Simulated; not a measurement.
The radon ion Rn5+, configuration [Hg] 6p1. Calculated with a radial shooting solver on a logarithmic mesh with Libxc functionals: scalar-relativistic Kohn-Sham, PBEsol, spin-polarised, spherical densities, finite nucleus; open shells are filled with parallel spins first (spin-orbit coupling, left out, can overturn this in heavy ions); Fermi nuclear charge, rms radius 5.6915 fm.

Unscreened Slater integrals over Kohn-Sham orbitals (cm^-1). They are taken over the spin-up orbitals. Empty in this configuration: 5f.

| integral | value |
|---|---|
| F0(6p,6p) | 97747 |
| F2(6p,6p) | 54185 |
| F0(6p,6s) | 104960 |
| G1(6p,6s) | 67297 |
| F0(6p,5d) | 117520 |
| F2(6p,5d) | 41444 |
| G1(6p,5d) | 14279 |
| G3(6p,5d) | 13204 |
| F0(6p,5p) | 120880 |
| F2(6p,5p) | 34545 |
| G0(6p,5p) | 6261.2 |
| G2(6p,5p) | 8639.5 |
| F0(6p,5f) | 100610 |
| F2(6p,5f) | 51247 |
| G2(6p,5f) | 42429 |
| G4(6p,5f) | 30333 |
| F0(6s,6s) | 115130 |
| F0(6s,5d) | 134370 |
| G2(6s,5d) | 26333 |
| F0(6s,5p) | 139230 |
| G1(6s,5p) | 12276 |
| F0(6s,5f) | 109840 |
| G3(6s,5f) | 41327 |
| F0(5d,5d) | 185960 |
| F2(5d,5d) | 98513 |
| F4(5d,5d) | 66607 |
| F0(5d,5p) | 202940 |
| F2(5d,5p) | 104970 |
| G1(5d,5p) | 129680 |
| G3(5d,5p) | 81372 |
| F0(5d,5f) | 128960 |
| F2(5d,5f) | 54490 |
| F4(5d,5f) | 32950 |
| G1(5d,5f) | 58557 |
| G3(5d,5f) | 35606 |
| G5(5d,5f) | 25149 |
| F0(5p,5p) | 226890 |
| F2(5p,5p) | 122580 |
| F0(5p,5f) | 133620 |
| F2(5p,5f) | 47574 |
| G2(5p,5f) | 30954 |
| G4(5p,5f) | 20888 |
| F0(5f,5f) | 105470 |
| F2(5f,5f) | 53275 |
| F4(5f,5f) | 34521 |
| F6(5f,5f) | 25191 |

Derived for the open shells (J is the average intra-shell exchange parameter used in DFT+U). 6p: J = F2/5 = 10840 cm^-1.

Cost: the run behind this needed 0.29 s of wall time on one thread (processor not recorded).
